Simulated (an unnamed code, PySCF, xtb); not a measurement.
Breaking the Sb1–H2 bond in stibine (SMILES [SbH3]) (multiplicity 1 held, fragments rigid). Energies count from the point at 1.714 Å.
Geometry at that point (charge 0, multiplicity 1):
```csv
atom,x (Å),y (Å),z (Å)
Sb,0.0001,-0.0005,0.0536
H,-0.9037,-1.0834,-0.9198
H,-0.4976,1.3358,-0.8970
H,1.3945,-0.2254,-0.9172
```

| level | energy at R = 5.484 Å (kJ/mol) | cost |
|---|---|---|
| GFN2-xTB | 299.3 | - |
| U-HF/LANL2DZ | 190.6 | - |
| R-HF/def2-TZVPP | 627.9 | - |
| R-PBE/def2-TZVPP | 408.4 | ×1 |
| U-PBE/def2-TZVPP | 287.2 | - |
| U-r2SCAN/def2-TZVPP | 286.3 | - |
| R-B3LYP/LANL2DZ | 469.6 | - |
| R-B3LYP/def2-TZVPP | 449.3 | ×0.8 |
| U-B3LYP/def2-TZVPP | 292.4 | - |
| U-wB97X-V/def2-TZVPP | 296.4 | - |
| R-MP2/def2-TZVPP | 384.1 | - |
| U-MP2/def2-TZVPP | 275.3 | - |
| R-SCS-MP2/def2-TZVPP | 335.3 | - |
| R-CCSD/def2-TZVPP | 325.8 | - |
| U-CCSD/def2-TZVPP | 285.4 | - |
| CASSCF(2,2)/def2-TZVPP | 254.6 | - |
| SC-NEVPT2 on CASSCF(2,2)/def2-TZVPP | 273.3 | - |
| FIC-NEVPT4(SD) on CASSCF(2,2)/def2-TZVPP | 284.8 | - |
| FIC-MRCISD on CASSCF(2,2)/def2-TZVPP | 285.7 | - |
| FIC-MRCISD+Q on CASSCF(2,2)/def2-TZVPP | 288.6 | - |

The rows run from 190.6 (U-HF/LANL2DZ) to 627.9 kJ/mol (R-HF/def2-TZVPP). The 4 U-functionals in def2-TZVPP without D3 or D4 span 10.1, from U-r2SCAN to U-wB97X-V. R-CCSD ends too high at this distance (325.8 kJ/mol, against 285.4 for U-CCSD and 285.7 for FIC-MRCISD): this is a failure of coupled cluster on a closed-shell reference for a broken bond, not the bond's true energy.

Restricted levels (R-, RO-) in cc, def2 and unpolarised 6-31G sets keep to the state of the molecule at rest. Unrestricted levels (U-) break spin symmetry where that is lower. Active spaces are followed from a long bond inwards. Levels need not reach the same state.

Correlated levels freeze the cores. Filled d and f shells under p-block atoms count as core. Rows in LANL2DZ carry no dispersion term and start afresh at each structure. LANL2DZ brings its own core potentials from Na on.

Doubts at one or more of the structures used: a spin-contaminated determinant (U-HF/LANL2DZ, U-PBE/def2-TZVPP, U-r2SCAN/def2-TZVPP, U-B3LYP/def2-TZVPP, U-wB97X-V/def2-TZVPP, U-MP2/def2-TZVPP, U-CCSD/def2-TZVPP); a restricted determinant that unrestricted orbitals would lower (R-HF/def2-TZVPP, R-PBE/def2-TZVPP, R-B3LYP/def2-TZVPP, R-MP2/def2-TZVPP, R-SCS-MP2/def2-TZVPP, R-CCSD/def2-TZVPP); other coupled-cluster roots lie near (R-CCSD/def2-TZVPP); T1 above 0.05 (R-CCSD/def2-TZVPP).

Programs: unnamed code (Gaussian orbitals); PySCF for LANL2DZ rows; xtb for the GFN methods. Values without a source in brackets are computed. In def2 rows elements past Kr take small-core potentials, without spin–orbit coupling. The GFN methods have no spin term and hold the electronic entropy of 300 K.

Costs are rough ratios of core time to R-PBE/def2-TZVPP (about 2.5 s over the structures, on one shared machine); a dash marks a level with no comparable run of its own.

The unnamed code is a quantum-chemistry and plane-wave program.
